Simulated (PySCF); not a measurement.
# Radial density of Pa(75+) (protactinium, charge +75)

UHF, [Ne] 3s2 3p4, high-spin 3P determinant. Calculation: PySCF 2.14, in an even-tempered Gaussian basis (17 s from 25 bohr⁻², ratio 2.5; 13 p from 32 bohr⁻², ratio 2.5; 4 d from 130 bohr⁻², ratio 2.7; 4 f from 190 bohr⁻², ratio 2.7); the spin-free X2C one-electron Hamiltonian (Gaussian nucleus).

| r (bohr) | 4πr²ρ (e/bohr) | 4πr²(ρα − ρβ) |
| --- | --- | --- |
| 0.0181 | 109.2 | 4.4538 |
| 0.0304 | 143.0 | 7.0676 |
| 0.0512 | 141.0 | 1.8825 |
| 0.0861 | 57.49 | 5.1935 |
| 0.145 | 53.26 | 16.8644 |
| 0.244 | 6.554 | 2.2814 |
| 0.410 | 0.02890 | 0.0097 |

Densities and radii are taken from the X2C orbitals without a picture-change correction, which distorts them close to the nucleus.

Spin-orbit coupling is strong in this species (close to jj coupling), so the high-spin LS determinant is a model state, not a physical level.
